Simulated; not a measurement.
The numbers below are computed, except where a source is named.
The holmium ion Ho4+, configuration [Xe] 4f9 (the NIST ground configuration). Level of theory: non-relativistic Kohn-Sham, AM05, spin-polarised, spherical densities, point nucleus; open shells are filled with parallel spins first (spin-orbit coupling, left out, can overturn this in heavy ions); relativity is left out, which matters for an element this heavy (a radial shooting solver on a logarithmic mesh with Libxc functionals).

Radial electron density D(r) = 4 pi r^2 rho(r):

```
   r/bohr * D(r) (the largest magnitude, 115, reaches the edge; | marks zero)
 0.001298 | *
 0.001717 |  *
 0.002272 |    *
 0.002982 |       *
 0.003946 |           *
 0.005179 |                *
 0.006853 |                       *
 0.009067 |                               *
   0.0119 |                                     *
  0.01575 |                                        *
  0.02083 |                                       *
  0.02735 |                                    *
  0.03618 |                                      *
  0.04788 |                                              *
  0.06284 |                                                      *
  0.08315 |                                                    *
   0.1091 |                                            *
   0.1444 |                                             *
   0.1911 |                                                 *
   0.2508 |                                     *
   0.3318 |                      *
   0.4391 |                         *
   0.5763 |                        *
   0.7625 |             *
    1.009 |      *
    1.324 |    *
    1.752 | *
      2.3 |*
    3.043 *
    4.026 *
```

D(r) has 4 maxima, at r = 0.0168, 0.0697, 0.184, 0.495 bohr, and minima at 0.0299, 0.123, 0.354 bohr, inside which lie 1.95, 11.39, 29.67 electrons.

The calculation behind this took 0.42 s of wall time on one thread (processor not recorded).
